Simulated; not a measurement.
mer-Cr(CNMe)3(CO)3 (C₉H₉CrN₃O₃), relaxed as a singlet with RKS r2SCAN-D4/def2-SVP, starting from the GFN2-xTB geometry. Force threshold 0.03 eV/Å.

The restricted singlet is unstable towards broken spin symmetry in Hartree–Fock (as tested in another run); at r2SCAN-D4/def2-SVP this wasn't settled. Another isomer (singlet) lies 1.16 eV lower at PBE0-D4/def2-TZVP; other spin states weren't run for this one.

Start:

Cartesian coordinates in Å:
```
C -1.926 0.571 -0.286
C -4.451 1.042 -0.271
C 1.878 0.150 -0.734
C 4.379 0.062 -1.312
C 0.043 -0.793 1.113
C 0.143 -2.265 3.214
C -0.083 1.407 -1.970
C 0.265 1.915 0.477
C -0.316 -1.087 -1.640
Cr -0.022 0.334 -0.469
N -3.081 0.771 -0.258
N 3.024 0.095 -0.977
N 0.089 -1.465 2.071
O -0.119 2.078 -2.912
O 0.436 2.971 0.914
O -0.501 -1.856 -2.482
H -4.689 1.708 -1.104
H -4.742 1.523 0.666
H -5.011 0.110 -0.386
H 4.570 0.739 -2.149
H 4.663 -0.953 -1.600
H 4.980 0.373 -0.454
H -0.775 -2.851 3.299
H 0.250 -1.635 4.100
H 0.997 -2.943 3.150
```

| step | energy (eV) | largest force component (eV/Å) | SCF passes |
| --- | --- | --- | --- |
| 1 | -48482.4845 | 1.114 | 28 |
| 2 | -48482.5607 | 0.284 | 23 |
| 3 | -48482.5868 | 0.405 | 23 |
| 4 | -48482.6073 | 0.047 | 23 |
| 5 | -48482.6085 | 0.031 | 22 |
| 6 | -48482.6087 | 0.044 | 23 |
| 7 | -48482.6087 | 0.030 | 24 |
| 8 | -48482.6089 | 0.004 | 24 |

Force components are those of the run's own axes.

End:

Cartesian coordinates in Å:
```
C -1.925 0.632 -0.372
C -4.479 0.988 -0.178
C 1.875 0.213 -0.823
C 4.419 0.005 -1.234
C 0.040 -0.698 0.987
C 0.130 -2.189 3.099
C -0.086 1.499 -2.115
C 0.270 1.930 0.486
C -0.319 -1.109 -1.644
Cr -0.025 0.421 -0.593
N -3.094 0.772 -0.249
N 3.042 0.095 -0.978
N 0.080 -1.380 1.953
O -0.125 2.169 -3.060
O 0.451 2.860 1.150
O -0.500 -2.051 -2.291
H -4.811 1.656 -0.990
H -4.753 1.453 0.784
H -5.027 0.036 -0.269
H 4.703 0.661 -2.073
H 4.701 -1.029 -1.494
H 5.002 0.308 -0.348
H -0.792 -2.787 3.194
H 0.236 -1.571 4.006
H 0.986 -2.882 3.050
```

By distances, no bond broke or formed. The bond that changes most is C7–Cr10, from 1.85 to 1.87 Å (atoms count from 1).

No frequencies were taken in this run, so the end may be a saddle point.

Run time 29 s (2 threads of AMD EPYC 7R13 on a shared host and a share (18 GiB) of an NVIDIA H100 80GB HBM3), peak host memory 1 GiB.
